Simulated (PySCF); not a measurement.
H₂ClGaO₂ (SMILES [OH][Ga]([OH])[Cl]), singlet, at a GFN2-xTB geometry (such geometries of metal compounds can be far from the true shape).

Input for PySCF:
```python
from pyscf import gto, scf, dft

mol = gto.Mole()
mol.atom = '''
    Ga    0.181054    0.198076   -0.017166
    Cl   -1.301342   -1.251377    0.021161
    O     0.065807    1.661825   -0.949326
    H     0.818744    2.252834   -0.882662
    O     1.664798    0.038324    0.899835
    H     1.846557   -0.720991    1.450985
'''
mol.basis = 'def2-sv(p)'
mol.charge = 0
mol.spin = 0
mol.verbose = 4
mol.max_memory = 1800
mol.build()

mf = dft.RKS(mol)
mf.xc = 'r2scan'
mf = mf.density_fit(auxbasis='def2-universal-jkfit')
mf.kernel()
```

Problem. Estimate the nuclear repulsion energy that DF-R2SCAN/def2-SV(P) (PySCF) returns for this input.

Solution. 369.4261 Eh

Problem. Estimate the HOMO energy that DF-R2SCAN/def2-SV(P) returns for this input.

Solution. -7.52 eV

Problem. What is the computed number of basis functions (DF-R2SCAN/def2-SV(P))?

Solution. 82

Problem. What total energy does DF-R2SCAN/def2-SV(P) give?

Solution. -2536.1796 Eh

Problem. Estimate the Mulliken (on the basis functions themselves) charges in atom order that DF-R2SCAN/def2-SV(P) returns for this input.

Solution. Ga1 0.72, Cl2 -0.22, O3 -0.60, H4 0.36, O5 -0.61, H6 0.35

Problem. What dipole moment does DF-R2SCAN/def2-SV(P) give?

Solution. 1.78 D
